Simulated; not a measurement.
Two isomers of C3H8BN: A = `NCC1BC1`, B = `C=CB(C)N`.

Calculated with an electronic-structure code (gas phase, PBE0-D4/def2-TZVP geometries, no zero-point term in ΔE). CCSD(T)/CBS adds triple-zeta CCSD(T) − MP2 to the extrapolated MP2 energy (def2 sets, frozen cores). Functionals use def2-TZVPP. B3LYP here is the variant with VWN-RPA as its local correlation; programs differ in this. One conformer a species, not always the lowest.

Q: Which is lower in electronic energy at CCSD(T)/CBS, and by how much? (Estimate.)

A: The calculation gave: B, by 73.3 kcal/mol.

Q: Give E(B) − E(A) in kcal/mol with CCSD(T)/def2-TZVPP, PBE0-D4, ωB97M-V, B2PLYP, B3LYP, HF/def2-TZVPP, B3LYP-D4. (An estimate is asked.)

A: The calculation gave: CCSD(T)/def2-TZVPP -73.7, PBE0-D4 -68.9, ωB97M-V -71.1, B2PLYP -74.3, B3LYP -74.4, HF/def2-TZVPP -75.0, B3LYP-D4 -74.5. None reverses the order clearly.

Largest T1 diagnostic: 0.012.

From PBE to PBE0 (25 % exact exchange), in def2-TZVPP and without D4, E(B) − E(A) moves by +0.9 kcal/mol. In def2-TZVPP, CCSD(T) changes the Hartree–Fock value by +1.3 kcal/mol (the triples alone add −0.5 kcal/mol) and MP2 changes it by +2.8 kcal/mol.

Wall-clock times of runs on species here (13 atoms): PBE0-D4/def2-TZVPP single point (2 runs), 2.7 to 2.9 s each; B97M-V/def2-TZVPP single point, 8.5 s; PBE0-D4/def2-TZVP relaxation (2 runs), 17 to 39 s each; CCSD(T)/def2-TZVPP single point (2 runs), 2.8 to 3 min each. They ran on 4 threads of Arm Neoverse V1. The hosts were shared, and the program was a development build.
